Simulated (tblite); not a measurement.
C₆H₁₂OSi.
Z-matrix (Å and degrees, GFN2-xTB geometry), rows numbered from 1:
```
C 
C   1  1.5054
O   2  1.2175  1  122.04
C   2  1.4603  1  116.93  3  -179.14
C   4  1.5185  2  117.13  1  -130.28
C   5  1.4836  4   60.78  2  -105.23
C   6  1.5076  4  116.03  5   108.75
Si  6  1.9044  4  116.45  5  -107.69
H   1  1.0887  2  109.03  3   113.29
H   1  1.0877  2  110.09  3  -128.29
H   1  1.0865  2  110.35  3    -6.73
H   4  1.0835  2  116.45  1    14.57
H   5  1.0800  4  116.68  6   109.79
H   5  1.0820  4  116.40  6  -110.85
H   7  1.0881  6  109.98  4  -156.21
H   7  1.0902  6  111.58  4   -35.96
H   7  1.0885  6  110.40  4    84.79
H   8  1.4587  6  112.05  4   -59.18
H   8  1.4555  6  112.45  4    76.85
H   8  1.4805  6  101.28  4  -170.54
```

Level: GFN2-xTB in tblite, geometry and Hessian alike; calculated harmonic values, unscaled, isolated species. Errors from tens to a few hundred cm⁻¹ against measured bands are possible. Modes of hydrogen on silicon can be 10 to 20 % off. One conformer, not necessarily the lowest.

Harmonic wavenumbers (cm⁻¹): 77.6, 98.6, 130.2, 143.6, 175.4, 261.4, 282.5, 321.0, 327.2, 355.0, 403.0, 565.5, 569.4, 585.1, 599.4, 625.6, 730.1, 829.6, 863.0, 879.9, 894.6, 905.3, 940.3, 977.9, 981.9, 1010.2, 1062.5, 1064.5, 1075.4, 1094.1, 1178.4, 1232.0, 1294.8, 1366.2, 1394.9, 1415.3, 1451.4, 1457.3, 1464.9, 1495.7, 1503.4, 1698.1, 2127.4, 2293.9, 2328.0, 2997.1, 3019.5, 3019.8, 3031.4, 3032.4, 3037.6, 3057.2, 3058.6, 3086.8.

A = 2491, B = 1418, C = 1076 MHz; mass 128.066 u (most abundant isotopes); point group C1, symmetry number 1.

Task: Zero-point energy?

Result: Half the sum of the wavenumbers: 34936 cm⁻¹ = 99.89 kcal/mol.

Task: What is S at 350 K and 1 bar for an ideal gas of classical rigid rotors and harmonic oscillators?

Result: Translation 41.28, rotation 29.30, vibration 33.30: S = 103.9 cal/(mol K).

Task: And Cp and H(350 K) − H(0)?

Result: Cp = 45.82 cal/(mol K), of which vibrations give 37.88 (their classical limit is 54 R = 107.3); H(350 K) − H(0) = 9.25 kcal/mol without the zero-point energy, 6.47 from vibrations.

Task: Which modes carry the vibrational entropy at 350 K?

Result: 77.6 cm⁻¹: 4.27; 98.6 cm⁻¹: 3.80; 130.2 cm⁻¹: 3.25; 143.6 cm⁻¹: 3.06; 175.4 cm⁻¹: 2.68; 261.4 cm⁻¹: 1.94 cal/(mol K); the other 48 give 14.30 together.

Task: How do the functions run with temperature in this model?

Result: 
```json
{"T (K)": "150", "S (cal/(mol K))": "75.7", "Cp (cal/(mol K))": "23.9", "H − H(0) (kcal/mol)": "2.28", "G − H(0) (kcal/mol)": "-9.07", "ln q(vib)": "2.29"}
{"T (K)": "250", "S (cal/(mol K))": "90.4", "Cp (cal/(mol K))": "34.8", "H − H(0) (kcal/mol)": "5.21", "G − H(0) (kcal/mol)": "-17.39", "ln q(vib)": "4.82"}
{"T (K)": "298.15", "S (cal/(mol K))": "97.0", "Cp (cal/(mol K))": "40.2", "H − H(0) (kcal/mol)": "7.02", "G − H(0) (kcal/mol)": "-21.90", "ln q(vib)": "6.08"}
{"T (K)": "400", "S (cal/(mol K))": "110.3", "Cp (cal/(mol K))": "50.9", "H − H(0) (kcal/mol)": "11.67", "G − H(0) (kcal/mol)": "-32.46", "ln q(vib)": "8.79"}
{"T (K)": "600", "S (cal/(mol K))": "134.3", "Cp (cal/(mol K))": "67.3", "H − H(0) (kcal/mol)": "23.60", "G − H(0) (kcal/mol)": "-56.98", "ln q(vib)": "14.11"}
{"T (K)": "900", "S (cal/(mol K))": "164.9", "Cp (cal/(mol K))": "83.2", "H − H(0) (kcal/mol)": "46.37", "G − H(0) (kcal/mol)": "-102.00", "ln q(vib)": "21.73"}
```

q(vib) and H(0) count from the zero-point level.

Task: Blend soft modes into free rotors: weight 1/[1 + (100 cm⁻¹/ν̃)⁴] for the oscillator and the rest for a rotor with moment μB/(μ + B), μ = h/(8π²ν), B = 10⁻⁴⁴ kg m². What vibrational entropy results?

Result: 31.96 cal/(mol K) in place of 33.30, which changes −T·S at 350 K by +0.47 kcal/mol.

Hindered rotation and anharmonicity are outside this model. Other conformers, if any are populated, would add a mixing term that is left out. The structure is chiral; the term R ln 2 for an equal mix with its mirror image is left out.

Hardware: Arm Neoverse N1, one thread (shared host). Cost: 1.2 s wall. This covers the Hessian and the dipole derivatives.
